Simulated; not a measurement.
Problem. The francium ion Fr4+, [Hg] 6p3. Calculated with a radial shooting solver on a logarithmic mesh with Libxc functionals: non-relativistic Kohn-Sham, PBE, spin-polarised, spherical densities, point nucleus. Every spin shell is full or empty, so the densities are truly spherical. Functionals are evaluated on that one density, not self-consistently. Rank these orbital-free kinetic functionals by their error against the exact value of the orbitals, and give that value: Thomas-Fermi, von Weizsacker, TF + vW/5, revAPBEK, Perdew 92, Pearson, LKT, PG1, DePristo-Kress, Ernzerhof.

Solution. Exact: 22471.4 hartree. From best to worst, with 100 (|E| - |E exact|)/|E exact| (equal figures are ties): DePristo-Kress -0.18, revAPBEK +0.19, Ernzerhof -0.45, Perdew 92 -0.65, Pearson -0.80, TF + vW/5 +2.41, Thomas-Fermi -4.48, PG1 +12.03, LKT +15.44, von Weizsacker -65.58.

The run behind this needed 0.29 s (wall time) on one thread (processor not recorded).
